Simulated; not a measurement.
C5H13InO⁺, that is InMe2(OiPr) with one electron fewer. Total charge 1; doublet. Geometry PBE-D4/def2-SVP, that of the neutral singlet; atoms count from 1.

Cartesian coordinates in Å:
```
In 0.383 -1.612 -0.234
C 2.204 -2.512 -0.985
H 2.796 -1.721 -1.482
H 1.974 -3.320 -1.706
H 2.787 -2.939 -0.146
C -1.512 -2.171 0.677
H -1.607 -3.269 0.764
H -2.338 -1.776 0.053
H -1.578 -1.712 1.683
O 0.541 0.412 -0.526
C -0.415 1.338 -0.049
C -0.425 2.547 -0.989
C -0.095 1.746 1.395
H -1.449 0.898 -0.052
H 0.580 3.019 -1.006
H -1.168 3.309 -0.674
H -0.665 2.228 -2.023
H -0.130 0.863 2.068
H 0.928 2.173 1.448
H -0.812 2.499 1.783
```

In the def2 sets In takes a core potential; there is no spin–orbit coupling.

Problem. Estimate the Mulliken populations from the PBE0/def2-TZVP orbitals of the program.

Solution. 
| atom | charge (e) | spin (α − β) |
| --- | --- | --- |
| In1 | 0.76 | 0.01 |
| C2 | -0.57 | 0.00 |
| H3 | 0.18 | 0.00 |
| H4 | 0.18 | 0.00 |
| H5 | 0.18 | 0.00 |
| C6 | -0.58 | 0.01 |
| H7 | 0.20 | 0.00 |
| H8 | 0.17 | 0.00 |
| H9 | 0.17 | 0.00 |
| O10 | -0.15 | 0.79 |
| C11 | 0.02 | -0.02 |
| C12 | -0.34 | 0.05 |
| C13 | -0.37 | 0.12 |
| H14 | 0.13 | 0.01 |
| H15 | 0.16 | 0.00 |
| H16 | 0.17 | 0.01 |
| H17 | 0.17 | 0.00 |
| H18 | 0.15 | 0.00 |
| H19 | 0.18 | 0.00 |
| H20 | 0.19 | 0.01 |
Mulliken values depend strongly on the basis.

Problem. Where does the spin sit?

Solution. Summed by element: In 0.01, C 0.17, H 0.03, O 0.79, of 1 unpaired in all. Largest on single atoms: O10 0.79, C13 0.12, C12 0.05.

Problem. And the Mayer bond orders between heavy atoms (over 0.3)?

Solution. In1–C2 0.99 (2.17 Å); In1–C6 0.98 (2.18 Å); In1–O10 0.46 (2.05 Å); O10–C11 1.03 (1.41 Å); C11–C12 0.98 (1.53 Å); C11–C13 0.92 (1.53 Å).
